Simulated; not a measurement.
Results of a calculation; reference values are marked as such.
All-electron atom: Cd16+ in [Ar] 3d10 4s2 4p2. Code: a radial shooting solver on a logarithmic mesh with Libxc functionals. Model: scalar-relativistic Kohn-Sham, PBE, spin-polarised, spherical densities, finite nucleus; open shells are filled with parallel spins first (spin-orbit coupling, left out, can overturn this in heavy ions); Fermi nuclear charge, rms radius 4.6087 fm.

Radial electron density D(r) = 4 pi r^2 rho(r):

r (bohr)  D(r) (e/bohr)   spin D(r)
0.001511          2.782  -0.0000569
0.001936          4.249  -0.0000789
0.002481          6.416  -0.0000991
0.003179          9.545  -0.0000982
0.004074          13.94  -0.0000220
0.005221          19.86    0.000267
0.00669           27.45     0.00110
0.008573          36.47     0.00321
0.01099           46.12     0.00823
0.01408           54.82      0.0194
0.01804           60.48      0.0427
0.02312           61.36      0.0878
0.02963           57.78       0.166
0.03796           53.40       0.285
0.04865           54.17       0.424
0.06234           63.17       0.518
0.07989           74.82       0.459
0.1024            77.01       0.211
0.1312            65.15    -0.00998
0.1681            52.45       0.214
0.2154            54.25       0.887
0.2761            61.68        1.12
0.3538            52.86       0.358
0.4533            30.06      0.0915
0.5809            14.17        1.79
0.7444            9.053        3.44
0.954             5.140        2.58
1.222             1.468       0.819
1.567            0.1677       0.103
2.007          0.006133     0.00414

D(r) has 3 maxima, at r = 0.0213, 0.0938, 0.283 bohr, and minima at 0.0421, 0.184 bohr, inside which lie 2.01, 11.10 electrons.

Time and hardware: the calculation behind this needed 0.21 s on one thread (processor not recorded).
